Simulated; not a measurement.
Results of a calculation; reference values are marked as such.
Species: Rf III. Configuration: [Rn] 5f14 7s2 (the NIST ground configuration).

Code: a radial shooting solver on a logarithmic mesh with Libxc functionals. Model: scalar-relativistic Kohn-Sham, LDA (Slater exchange, Perdew-Wang correlation), spin-polarised, spherical densities, finite nucleus; Fermi nuclear charge, rms radius 5.95 fm (estimated from 0.836 A^(1/3) + 0.57 fm); hard spherical wall at 3.5 bohr.

Energy parts (Ry):
total: -76882.4439
kinetic: 96128.1702
electron-nucleus: -199822.9577
Hartree: 27961.0201
exchange-correlation: -1148.6766

Orbitals (lengths in bohr, moments of r in powers of bohr; <r^-3> diverges for s and p1/2; r(90%) holds 90 % of the orbital's charge):
orbital	occ.	eigenvalue (Ry)	<r^2>	r(90%)	<r^-3>
1s	2	-11579.38	0.0001814	0.0212	-
2s	2	-2276.332	0.002663	0.0742	-
2p	6	-1794.865	0.002578	0.0752	81600
3s	2	-597.2122	0.01715	0.180	-
3p	6	-467.1079	0.01950	0.194	20790
3d	10	-375.0499	0.01646	0.184	2028
4s	2	-163.3854	0.07727	0.374	-
4p	6	-121.1189	0.09399	0.415	5825
4d	10	-86.05740	0.1014	0.438	529.6
4f	14	-51.50228	0.09411	0.436	123.3
5s	2	-39.48411	0.3081	0.739	-
5p	6	-25.70533	0.4037	0.851	1566
5d	10	-13.44100	0.5381	0.998	120.9
5f	14	-2.29509	1.053	1.48	16.35
6s	2	-6.71016	1.456	1.62	-
6p	6	-3.48949	2.300	2.07	245.2
6d	0	-0.86845	3.763	2.58	12.45
6f	0	1.40444	5.131	2.88	3.372
7s	2	-0.66124	4.939	2.82	-
7p	0	0.69997	5.289	2.93	145.0

The highest occupied level is 7s at -8.997 eV. The configuration is held as typed, so some empty levels lie below it. Summed over all electrons, <r^2> = 53.13 bohr^2, which gives a Langevin (diamagnetic) susceptibility term of -42.1 x 10^-6 cm^3/mol. The density falls to 0.001 e/bohr^3 at r = 3.27 bohr.

Cost: the calculation behind this took 0.43 s (wall time) on one thread (processor not recorded).
